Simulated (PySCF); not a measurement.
## From r²SCAN to CCSD(T): MAt along the alkali metals

r²SCAN and CCSD(T) in PySCF with def2-SVP on every atom (core potentials on Rb, Cs, At), for the lowest determinant that a PBE0 search found; no spin–orbit coupling.

| molecule | state (unpaired electrons) | r²SCAN Re (Å) | r²SCAN ωe (cm⁻¹) | r²SCAN De (eV) | CCSD(T) Re (Å) | CCSD(T) ωe (cm⁻¹) | CCSD(T) De (eV) |
| --- | --- | --- | --- | --- | --- | --- | --- |
| NaAt | singlet (closed shell) | 2.811 | 234 | 3.09 | 2.842 | 231 | 2.87 |
| KAt | singlet (closed shell) | 3.174 | 167 | 3.23 | ? | ? | ? |
| RbAt | singlet (closed shell) | 3.335 | 119 | 3.22 | 3.351 | 120 | 2.87 |
| CsAt | singlet (closed shell) | 3.494 | 99.6 | 3.34 | 3.527 | 100 | 2.99 |

Problem. Estimate the CCSD(T) values of KAt by adding the mean shift from r²SCAN to CCSD(T) of the other rows, and compare with the calculation.

Solution. The mean shifts are +2.7 pm, -1 cm⁻¹ and -0.31 eV, which give 3.201 Å, 166 cm⁻¹ and 2.92 eV. CCSD(T)/def2-SVP gives Re = 3.216 Å, ωe = 163 cm⁻¹, De = 2.95 eV.

Problem. What are the mean differences of r²SCAN from CCSD(T) over the whole series?

Solution. Re -3.1 pm, ωe +1 cm⁻¹, De +0.30 eV.

In a basis of this size CCSD(T) is itself not converged; it tends to give bonds that are too long and too weak.

Correlated steps freeze the inner cores (4 to 9 orbitals); shallow outer-core shells are correlated. Correlated levels converge slowly with the basis: in double zeta they bind strong bonds too weakly, by up to about 1 eV, and carry superposition errors of some tenths. Spin–orbit coupling is left out, which matters for elements this heavy, above all for dissociation energies. Where the molecule has an RHF reference, its open-shell atoms are computed with UHF.
